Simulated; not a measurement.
Species: Ra XVIII. Configuration: [Xe] 4f14 5d3. Calculated with a radial shooting solver on a logarithmic mesh with Libxc functionals: non-relativistic Kohn-Sham, LB94 model potential, spin-polarised, spherical densities, point nucleus; open shells are filled with parallel spins first (spin-orbit coupling, left out, can overturn this in heavy ions); relativity is left out, which matters for an element this heavy.

Normalised radial functions P(r) = r R(r), r in bohr:

r         4f down    5p up    5d up
0.001115   0.0000   0.0021   0.0000
0.001463   0.0000   0.0036   0.0000
0.001905   0.0000   0.0060   0.0001
0.002501   0.0000   0.0100   0.0001
0.003283   0.0000   0.0167   0.0003
0.004274   0.0000   0.0271   0.0007
0.00561    0.0000   0.0440   0.0015
0.007364   0.0001   0.0699   0.0032
0.009589   0.0002   0.1071   0.0067
0.01259    0.0006   0.1606   0.0139
0.01652    0.0016   0.2297   0.0280
0.02151    0.0041   0.3052   0.0535
0.02824    0.0105   0.3722   0.0996
0.03706    0.0261   0.3905   0.1746
0.04826    0.0602   0.3128   0.2788
0.06335    0.1343   0.0965   0.4046
0.08315    0.2774  -0.2285   0.5004
0.1083     0.5132  -0.5026   0.4793
0.1421     0.8668  -0.5013   0.2498
0.1851     1.2682  -0.0895  -0.1709
0.2429     1.6047   0.5357  -0.6093
0.3188     1.6980   0.7898  -0.7051
0.4151     1.4829   0.2956  -0.2649
0.5449     1.0248  -0.6790   0.5452
0.7153     0.5318  -1.3182   1.1745
0.9314     0.2014  -1.1922   1.2158
1.222      0.0477  -0.6186   0.7639
1.605      0.0062  -0.1746   0.2775
2.089      0.0004  -0.0251   0.0547
2.743      0.0000  -0.0013   0.0044

4f down: eigenvalue -649.00 eV, 0 radial nodes, <r> = 0.375 bohr, 90 % of the charge inside 0.581 bohr. 5p up: eigenvalue -465.43 eV, 3 radial nodes at r = 0.0691, 0.193, 0.453 bohr, <r> = 0.810 bohr, 90 % of the charge inside 1.14 bohr. 5d up: eigenvalue -383.92 eV, 2 radial nodes at r = 0.168, 0.456 bohr, <r> = 0.875 bohr, 90 % of the charge inside 1.25 bohr.

Run time: the calculation behind this took 0.39 s on one thread (processor not recorded).
